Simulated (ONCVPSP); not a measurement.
astatine: ONCV pseudisation with PBE, scalar-relativistic reference atom.

Input for ONCVPSP 4.0.1:

```
# ATOM AND REFERENCE CONFIGURATION
# atsym  z   nc   nv     iexc    psfile
  At 85.00   12    3        4      upf
#
#   n    l    f
    1    0    2.00
    2    0    2.00
    2    1    6.00
    3    0    2.00
    3    1    6.00
    3    2   10.00
    4    0    2.00
    4    1    6.00
    4    2   10.00
    4    3   14.00
    5    0    2.00
    5    1    6.00
    5    2   10.00
    6    0    1.50
    6    1    5.50
#
# PSEUDOPOTENTIAL AND OPTIMIZATION
# lmax
    2
#
#   l,   rc,      ep,       ncon, nbas, qcut
    0    1.80    0.00    4    7    2.90
    1    2.30    0.00    5    8    3.90
    2    1.85    0.00    3    8    7.90
#
# LOCAL POTENTIAL
# lloc, lpopt,  rc(5),   dvloc0
    4    5    1.30    4.00
#
# VANDERBILT-KLEINMAN-BYLANDER PROJECTORs
# l, nproj, debl
    0    2    3.40
    1    2    3.90
    2    2    0.60
#
# MODEL CORE CHARGE
# icmod, fcfact, rcfact
    3    2.25    1.00
#
# LOG DERIVATIVE ANALYSIS
# epsh1, epsh2, depsh
   -3.00    5.00    0.02
#
# OUTPUT GRID
# rlmax, drl
    6.00    0.01
#
# TEST CONFIGURATIONS
# ncnf
    4
# nvcnf
#   n    l    f
    3
    5    2   10.00
    6    0    2.00
    6    1    5.00
#
    3
    5    2   10.00
    6    0    2.00
    6    1    4.00
#
    3
    5    2   10.00
    6    0    2.00
    6    1    3.00
#
    3
    5    2   10.00
    6    0    1.00
    6    1    5.00
#
```

Command:

```bash
oncvpsp.x < At.dat > At.out
```

Resulting log (shortened: citation, most of the input echo, consistency checks and plot data are left out):

```
ONCVPSP  (Optimized Norm-Conservinng Vanderbilt PSeudopotential)
scalar-relativistic version 4.0.1

#   n    l    f        energy (Ha)
    1    0    2.00    -3.5259400E+03
    2    0    2.00    -6.3923127E+02
    2    1    6.00    -5.4346071E+02
    3    0    2.00    -1.5598881E+02
    3    1    6.00    -1.2882890E+02
    3    2   10.00    -1.0245105E+02
    4    0    2.00    -3.6764926E+01
    4    1    6.00    -2.7873766E+01
    4    2   10.00    -1.7990749E+01
    4    3   14.00    -7.1792189E+00
    5    0    2.00    -6.8859841E+00
    5    1    6.00    -4.3242549E+00
    5    2   10.00    -1.4847920E+00
    6    0    1.50    -7.2951720E-01
    6    1    5.50    -2.5660848E-01

Reference configufation results
  iterations    24
  all-electron total energy (Ha)   -2.28676906D+04

Begin loop to  construct optimized pseudo wave functions
and semi-local pseudopoentials for all angular momenta

   Wellstate for l =  0  n =  8
     eigenvalue =   2.6705
     asymptotic potential =   3.1705
     half-point radius =  3.3976

Calculating optimized projector #   1

 for l=   0

    Fraction of norm inside rc  0.447579
    Optimizing pswf for qcut=   2.90 a_B^-1,  ecut=   4.21 Ha
    Residual kinetic energy error=  4.42D-02 Ha

    Energy error per electron        Cutoff
         Ha          eV             Ha
         0.01000     0.27211       11.53
         0.00100     0.02721       31.05
         0.00010     0.00272       37.59
         0.00001     0.00027       44.62

Calculating optimized projector #   2

 for l=   0

    Fraction of norm inside rc  0.095357
    Optimizing pswf for qcut=   2.90 a_B^-1,  ecut=   4.21 Ha
    Residual kinetic energy error=  2.68D-01 Ha

    Energy error per electron        Cutoff
         Ha          eV             Ha
         0.01000     0.27211       14.19
         0.00100     0.02721       31.22
         0.00010     0.00272       49.91
         0.00001     0.00027       61.29

   Wellstate for l =  1  n =  9
     eigenvalue =   3.6434
     asymptotic potential =   4.1434
     half-point radius =  4.2913

Calculating optimized projector #   1

 for l=   1

    Fraction of norm inside rc  0.424655
    Optimizing pswf for qcut=   3.90 a_B^-1,  ecut=   7.62 Ha
    Residual kinetic energy error=  9.33D-04 Ha

    Energy error per electron        Cutoff
         Ha          eV             Ha
         0.01000     0.27211        4.71
         0.00100     0.02721        7.55
         0.00010     0.00272       23.56
         0.00001     0.00027       32.60

Calculating optimized projector #   2

 for l=   1

    Fraction of norm inside rc  0.118594
    Optimizing pswf for qcut=   3.90 a_B^-1,  ecut=   7.62 Ha
    Residual kinetic energy error=  3.73D-02 Ha

    Energy error per electron        Cutoff
         Ha          eV             Ha
         0.01000     0.27211        9.10
         0.00100     0.02721       19.20
         0.00010     0.00272       33.36
         0.00001     0.00027       39.16

WARNING wellstate: negative energy specified for n= 6 l=  2
WARNING scattering state with energy  0.25000000
WARNING will be used for the first projector

   Wellstate for l =  2  n =  6
     eigenvalue =   0.2500
     asymptotic potential =   0.7500
     half-point radius =  5.0745

Calculating optimized projector #   1

 for l=   2

    Fraction of norm inside rc  0.945600
    Optimizing pswf for qcut=   7.91 a_B^-1,  ecut=  31.25 Ha
    Residual kinetic energy error=  3.26D-06 Ha

    Energy error per electron        Cutoff
         Ha          eV             Ha
         0.01000     0.27211       20.25
         0.00100     0.02721       24.23
         0.00010     0.00272       27.22
         0.00001     0.00027       30.19

Calculating optimized projector #   2

 for l=   2

    Fraction of norm inside rc  0.057404
    Optimizing pswf for qcut=   7.91 a_B^-1,  ecut=  31.25 Ha
    Residual kinetic energy error=  1.54D-06 Ha

    Energy error per electron        Cutoff
         Ha          eV             Ha
         0.01000     0.27211       16.65
         0.00100     0.02721       21.84
         0.00010     0.00272       25.78
         0.00001     0.00027       29.02

Construct Vanderbilt / Kleinmman-Bylander projectors

B matrix Hermiticity error, ll=   0
   1   2   -3.9426E-04

  Orthonormal projector coefficients  1.1013E+01  1.9247E+00

B matrix Hermiticity error, ll=   1
   1   2    2.5037E-04

  Orthonormal projector coefficients  7.6596E+00  1.0642E+00

B matrix Hermiticity error, ll=   2
   1   2    2.1847E-04

  Orthonormal projector coefficients -1.5168E+00 -3.3525E-01

Model core correction analysis
  based on d2Exc/dn_idn_j

d2excae - all-electron derivatives

   -2.209824D-02   -8.608929D-03   -3.527576D-03
   -8.608681D-03   -2.229564D-02   -1.642111D-02
   -3.527483D-03   -1.642096D-02   -1.885795D-02

d2excps - pseudofunction derivatives with no core correction

   -3.358703D-02   -1.112177D-02   -4.366193D-03
   -1.112151D-02   -2.296558D-02   -1.697410D-02
   -4.366132D-03   -1.697404D-02   -1.904440D-02

rms 2nd derivative error    4.043140E-03

rmatch, rhocmatch    0.9574   13.1371

Teter function model core charge with specified parameters

d2excps - pseudofunction derivatives with core correction

   -3.129806D-02   -1.094951D-02   -4.349121D-03
   -1.094924D-02   -2.296383D-02   -1.697832D-02
   -4.349064D-03   -1.697825D-02   -1.904628D-02

rms 2nd derivative error    3.300611E-03

Pseudoatom total energy  -94.479860

Diagnostic tests using Vanderbilt-Kleinman-Bylander pseudopotentials
  1 or more projectors used as specified by nproj input data

   l    rcore       rmatch      e in        delta e   norm test  slope test

   0   1.8050380   1.8598429  -0.7295172  -0.0000072   0.9999681   0.9999828
   0   1.8050380   1.8598429   2.6704828   0.0000148   1.0003571   1.0003571

   1   2.3067661   2.3768046  -0.2566085  -0.0000010   1.0000237   1.0000371
   1   2.3067661   2.3768046   3.6433915   0.0000869   0.9997069   0.9997069

   2   1.8598429   1.9163118  -1.4847920  -0.0000229   1.0002126   1.0002122
   2   1.8598429   1.9163118   0.2500000   0.0000105   1.0002690   1.0002690

 Testing for bound ghosts
   n   l    E NL Schr. Eq   E Basis Diag.   E Cutoff

   1   0       -0.729524       -0.728603     57.39

   2   1       -0.256609       -0.254867     56.63

   3   2       -1.484815       -1.484796    100.24

 Testing for highly-localized positive-energy ghosts
       l    <radius>/rc     E Basis Diag.   E Cutoff

       0        0.235658       -0.199364     57.39  WARNING - GHOST(+)

       1        0.264988        3.299390     56.63  WARNING - GHOST(+)

Test configuration 0

   n   l     f        eae           eps        diff
   1   0  2.0000-3525.93998513
   2   0  2.0000 -639.23127103
   2   1  6.0000 -543.46070978
   3   0  2.0000 -155.98880934
   3   1  6.0000 -128.82890497
   3   2 10.0000 -102.45104906
   4   0  2.0000  -36.76492638
   4   1  6.0000  -27.87376637
   4   2 10.0000  -17.99074852
   4   3 14.0000   -7.17921895
   5   0  2.0000   -6.88598413
   5   1  6.0000   -4.32425491
   5   2 10.0000   -1.48479201   -1.48481494   -2.29D-05
   6   0  1.5000   -0.72951720   -0.72952437   -7.17D-06
   6   1  5.5000   -0.25660848   -0.25660950   -1.01D-06

    Total energies and differences
      AE_ref= -2.28676906D+04  AE_tst= -2.28676906D+04  dif=  0.00D+00
      PS_ref= -9.44798596D+01  PS_tst= -9.44798596D+01  dif= -3.41D-13
      PSP excitation error=  3.41D-13

Test configuration 1

   n   l     f        eae           eps        diff
   1   0  2.0000-3525.90782463
   2   0  2.0000 -639.19967715
   2   1  6.0000 -543.42919393
   3   0  2.0000 -155.95694327
   3   1  6.0000 -128.79705106
   3   2 10.0000 -102.41922973
   4   0  2.0000  -36.73302083
   4   1  6.0000  -27.84190442
   4   2 10.0000  -17.95893962
   4   3 14.0000   -7.14742611
   5   0  2.0000   -6.85467115
   5   1  6.0000   -4.29337083
   5   2 10.0000   -1.45614503   -1.45497997    1.17D-03
   6   0  2.0000   -0.71198927   -0.71185175    1.38D-04
   6   1  5.0000   -0.24501323   -0.24509981   -8.66D-05

    Total energies and differences
      AE_ref= -2.28676906D+04  AE_tst= -2.28679255D+04  dif= -2.35D-01
      PS_ref= -9.44798596D+01  PS_tst= -9.47147836D+01  dif= -2.35D-01
      PSP excitation error= -1.11D-05

Test configuration 2

   n   l     f        eae           eps        diff
   1   0  2.0000-3526.24160314
   2   0  2.0000 -639.53243997
   2   1  6.0000 -543.76203801
   3   0  2.0000 -156.28927507
   3   1  6.0000 -129.12938795
   3   2 10.0000 -102.75155250
   4   0  2.0000  -37.06503413
   4   1  6.0000  -28.17387823
   4   2 10.0000  -18.29086013
   4   3 14.0000   -7.47928681
   5   0  2.0000   -7.18556104
   5   1  6.0000   -4.62401793
   5   2 10.0000   -1.78542572   -1.78271843    2.71D-03
   6   0  2.0000   -1.02410214   -1.02372230    3.80D-04
   6   1  4.0000   -0.53167626   -0.53174530   -6.90D-05

    Total energies and differences
      AE_ref= -2.28676906D+04  AE_tst= -2.28675402D+04  dif=  1.50D-01
      PS_ref= -9.44798596D+01  PS_tst= -9.43292075D+01  dif=  1.51D-01
      PSP excitation error= -2.83D-04

Test configuration 3

   n   l     f        eae           eps        diff
   1   0  2.0000-3526.62044434
   2   0  2.0000 -639.90940114
   2   1  6.0000 -544.13914219
   3   0  2.0000 -156.66541261
   3   1  6.0000 -129.50553268
   3   2 10.0000 -103.12767897
   4   0  2.0000  -37.44053112
   4   1  6.0000  -28.54929243
   4   2 10.0000  -18.66616850
   4   3 14.0000   -7.85447894
   5   0  2.0000   -7.55881277
   5   1  6.0000   -4.99670700
   5   2 10.0000   -2.15545768   -2.15027183    5.19D-03
   6   0  2.0000   -1.36852971   -1.36771320    8.17D-04
   6   1  3.0000   -0.84792183   -0.84787502    4.68D-05

    Total energies and differences
      AE_ref= -2.28676906D+04  AE_tst= -2.28668529D+04  dif=  8.38D-01
      PS_ref= -9.44798596D+01  PS_tst= -9.36415236D+01  dif=  8.38D-01
      PSP excitation error= -6.52D-04

Test configuration 4

   n   l     f        eae           eps        diff
   1   0  2.0000-3526.30764128
   2   0  2.0000 -639.59733014
   2   1  6.0000 -543.82676187
   3   0  2.0000 -156.35473269
   3   1  6.0000 -129.19481951
   3   2 10.0000 -102.81691528
   4   0  2.0000  -37.13056634
   4   1  6.0000  -28.23931803
   4   2 10.0000  -18.35618891
   4   3 14.0000   -7.54458069
   5   0  2.0000   -7.24980943
   5   1  6.0000   -4.68734096
   5   2 10.0000   -1.84412809   -1.84385453    2.74D-04
   6   0  1.0000   -1.06079535   -1.06066724    1.28D-04
   6   1  5.0000   -0.55802765   -0.55783749    1.90D-04

    Total energies and differences
      AE_ref= -2.28676906D+04  AE_tst= -2.28670427D+04  dif=  6.48D-01
      PS_ref= -9.44798596D+01  PS_tst= -9.38317656D+01  dif=  6.48D-01
      PSP excitation error= -1.71D-04
```

Note: ghosts flagged at negative energy: s at -5.4 eV; GHOST(+) flagged for p at 89.8 eV. A true bound ghost makes a file unfit for plane-wave use.

The run took about 4 s on one core of a shared server CPU.
